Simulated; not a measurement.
A set of 12 reactions (group exchange), with CCSD(T)/CBS values in kJ/mol:

```json
{"reaction": "`ClB(Cl)[SiH2][GeH3]` + `N=CS` → `N=[C](S)[GeH3]` + `[SiH3]B(Cl)Cl`", "ΔE": "40.9"}
{"reaction": "`CSCS[SiH3]` + `C=C(N)[SiH3]` → `C=C(N)[SiH2][SiH3]` + `CSCS`", "ΔE": "56.7"}
{"reaction": "`[OH][AlH][CH2][SeH]` + `[SiH3][SeH]` → `[OH][AlH][SiH2][SeH]` + `C[SeH]`", "ΔE": "7.0"}
{"reaction": "`N[SiH2][AlH2]` + `OC(F)F` → `O[C](F)(F)[AlH2]` + `N[SiH3]`", "ΔE": "22.5"}
{"reaction": "`[OH][GeH2][SiH](O)F` + `C1=CN1` → `[OH][GeH2][C]1=CN1` + `O[SiH2]F`", "ΔE": "-22.6"}
{"reaction": "`N[Si@H](O)N[Si@@H](N)F` + `F[SiH3]` → `N[SiH](O)[SiH2]F` + `N[SiH](N)F`", "ΔE": "106.6"}
{"reaction": "`[CH3][AlH][S]C` + `CSCF` → `C[S][AlH][F]` + `CCSC`", "ΔE": "-228.6"}
{"reaction": "`OC=C(F)F` + `C=C` → `C=CC=C(F)F` + H₂O", "ΔE": "-96.3"}
{"reaction": "`[OH][GeH2][SiH](O)F` + `C=C` → `C=C[SiH](O)[GeH2][OH]` + H–F", "ΔE": "132.3"}
{"reaction": "`C[O][Al]([NH2])[SiH3]` + `C=C(N)CF` → `C[O][Al]([NH2])[NH2]` + `C=C([SiH3])CF`", "ΔE": "-108.0"}
{"reaction": "`[CH3][Y]([NH2])[F]` + CH₄ → `[CH3][Y]([CH3])[NH2]` + H–F", "ΔE": "261.5"}
{"reaction": "`[BH2][GeH2][Br]` + `CF` → `F[CH2][GeH2][Br]` + BH₃", "ΔE": "22.9"}
```

Program: an electronic-structure code. Geometries: PBE0-D4/def2-TZVP. ΔE: electronic, gas phase. CBS: MP2 limit from def2 TZ/QZ plus the TZ coupled-cluster correction, frozen cores. This one scheme is used for every species. Functionals use def2-TZVPP. B3LYP here is the variant with VWN-RPA as its local correlation; programs differ in this. def2 core potentials past Kr. For Br, Ge, Se, Y outer-core shells are correlated without core-valence functions, which leaves a few kJ/mol of doubt a bond. Scalar relativity is left out up to krypton. Each species was taken in one conformer, which may not be the lowest. Close contacts that the SMILES don't draw, and that count in the energies: Se···Al 2.72 Å in `[OH][AlH][CH2][SeH]`.

(1) Give the mean, mean absolute and largest difference (level minus CCSD(T)/CBS, kJ/mol) for: PBE-D4, B3LYP-D4, ωB97X-V, ωB97M-V, B2PLYP, r2SCAN, PBE0, B3LYP, MP2/def2-TZVPP, SCS-MP2/def2-TZVPP, CCSD/def2-TZVPP, CCSD(T)/def2-TZVPP, HF/def2-QZVPP, SCS-MP2/def2-QZVPP. (An estimate is asked.)

The largest T1 diagnostic in the set is 0.014, for `N=CS` (customary mark 0.02).

CCSD(T)/CBS is a level of theory with its own doubt, and the functionals carry their triple-zeta basis error, so these figures describe this set and don't rank the functionals.

Results:

(1) The program gave:
```json
{"level": "PBE-D4", "mean": "4.4", "mean absolute": "12.4", "largest": "34.9"}
{"level": "B3LYP-D4", "mean": "3.4", "mean absolute": "6.1", "largest": "12.3"}
{"level": "ωB97X-V", "mean": "4.0", "mean absolute": "6.8", "largest": "12.9"}
{"level": "ωB97M-V", "mean": "3.3", "mean absolute": "5.4", "largest": "12.4"}
{"level": "B2PLYP", "mean": "2.4", "mean absolute": "4.5", "largest": "12.3"}
{"level": "r2SCAN", "mean": "4.8", "mean absolute": "6.5", "largest": "16.4"}
{"level": "PBE0", "mean": "4.6", "mean absolute": "10.6", "largest": "27.3"}
{"level": "B3LYP", "mean": "4.4", "mean absolute": "9.1", "largest": "18.0"}
{"level": "MP2/def2-TZVPP", "mean": "-1.9", "mean absolute": "6.0", "largest": "-13.6"}
{"level": "SCS-MP2/def2-TZVPP", "mean": "-0.7", "mean absolute": "5.4", "largest": "-14.1"}
{"level": "CCSD/def2-TZVPP", "mean": "0.9", "mean absolute": "3.2", "largest": "6.3"}
{"level": "CCSD(T)/def2-TZVPP", "mean": "0.5", "mean absolute": "3.0", "largest": "-5.5"}
{"level": "HF/def2-QZVPP", "mean": "4.7", "mean absolute": "9.2", "largest": "36.0"}
{"level": "SCS-MP2/def2-QZVPP", "mean": "-1.1", "mean absolute": "6.1", "largest": "-11.5"}
```

Wall-clock times of runs on species here (2 to 15 atoms): PBE-D4/def2-TZVPP single point (45 runs), 0.2 to 4.3 s each on 2 to 4 threads, plus one NVIDIA H100 GPU for 3 of the runs; B3LYP-D4/def2-TZVPP single point (45 runs), 0.25 to 9.5 s each on 2 to 4 threads, plus one NVIDIA H100 GPU for 3 of the runs; B97M-V/def2-TZVPP single point (35 runs), 0.45 to 16 s each on 2 to 4 threads; wB97M-V/def2-TZVPP single point (45 runs), 0.55 to 21 s each on 2 to 4 threads, plus one NVIDIA H100 GPU for 3 of the runs; PBE0-D4/def2-TZVP relaxation (45 runs), 0.76 s to 2.3 min each on 2 to 4 threads, plus one NVIDIA H100 GPU for 3 of the runs; CCSD(T)/def2-TZVPP single point (45 runs), 0.25 s to 12 min each on 2 to 4 threads, plus one NVIDIA H100 GPU for 4 of the runs. They ran on various AMD EPYC, Arm Neoverse and Intel Xeon processors (where recorded). Some hosts and some GPUs were shared with other jobs. The program was a development build.
